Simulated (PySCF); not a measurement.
**Radial density of Cf⁷⁴⁺ (californium, charge +74)**

UHF, [Ar] 3d6, high-spin 5D determinant. All numbers are calculated (PySCF 2.14, the non-relativistic Hamiltonian (point nucleus), in an uncontracted even-tempered set (16 s from 25 bohr⁻², ratio 2.5; 10 p from 33 bohr⁻², ratio 2.5; 7 d from 33 bohr⁻², ratio 2.5; 4 f from 120 bohr⁻², ratio 2.7; 3 g from 180 bohr⁻², ratio 2.7)).

```
r (bohr)  4πr²ρ (e/bohr)  4πr²(ρα − ρβ)
0.000266          0.5701         0.0000
0.000447           1.557         0.0000
0.000751           4.149        -0.0001
 0.00126           10.62        -0.0002
 0.00213           25.37        -0.0005
 0.00358           54.09        -0.0010
 0.00601           95.46        -0.0013
  0.0101           125.4         0.0055
  0.0170           118.8         0.1175
  0.0286           133.9         1.3379
  0.0481           169.2         9.2829
  0.0810           114.2        30.1837
   0.136           116.5        28.6981
   0.229           20.89         3.5180
   0.385          0.1743         0.0263
```

A non-relativistic calculation at this Z misses sizeable relativistic shifts. Spin-orbit coupling is strong in this species (close to jj coupling), so the high-spin LS determinant is a model state, not a physical level.
